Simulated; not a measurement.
Species: Hg III. Configuration: [Xe] 4f14 5d10.

All-electron calculation, non-relativistic Kohn-Sham, AM05, spin-polarised, spherical densities, point nucleus; relativity is left out, which matters for an element this heavy. Program: a radial shooting solver on a logarithmic mesh with Libxc functionals.

Energy parts (Ry):
part                       energy
total                 -36807.0487
kinetic                36795.5523
electron-nucleus      -87570.6258
Hartree                14648.1796
exchange-correlation    -680.1548

Orbitals (lengths in bohr, moments of r in powers of bohr):
| orbital | occ. | eigenvalue (Ry) | <r> | <r^4> | <1/r> |
|---|---|---|---|---|---|
| 1s | 2 | -5511.581 | 0.01893 | 5.776e-07 | 79.41 |
| 2s | 2 | -923.8768 | 0.07969 | 0.00009274 | 18.70 |
| 2p | 6 | -888.9164 | 0.06732 | 0.00005800 | 18.74 |
| 3s | 2 | -218.4860 | 0.2009 | 0.003142 | 7.253 |
| 3p | 6 | -201.9216 | 0.1913 | 0.002772 | 7.212 |
| 3d | 10 | -170.9606 | 0.1669 | 0.001838 | 7.146 |
| 4s | 2 | -47.74054 | 0.4415 | 0.06921 | 3.179 |
| 4p | 6 | -40.55775 | 0.4451 | 0.07432 | 3.094 |
| 4d | 10 | -27.31910 | 0.4517 | 0.08715 | 2.915 |
| 4f | 14 | -9.49568 | 0.4715 | 0.1412 | 2.580 |
| 5s | 2 | -8.13108 | 1.000 | 1.833 | 1.330 |
| 5p | 6 | -5.81043 | 1.084 | 2.655 | 1.218 |
| 5d | 10 | -2.17568 | 1.419 | 9.679 | 0.9221 |
| 6s | 0 | -1.45206 | 2.645 | 91.79 | 0.4751 |
| 6p | 0 | -1.01623 | 3.173 | 195.9 | 0.3931 |

The highest occupied level is 5d at -29.602 eV. The electron density at the nucleus is 3.671e+05 e/bohr^3.

Cost: the run behind this took 0.18 s of wall time on one thread (processor not recorded).
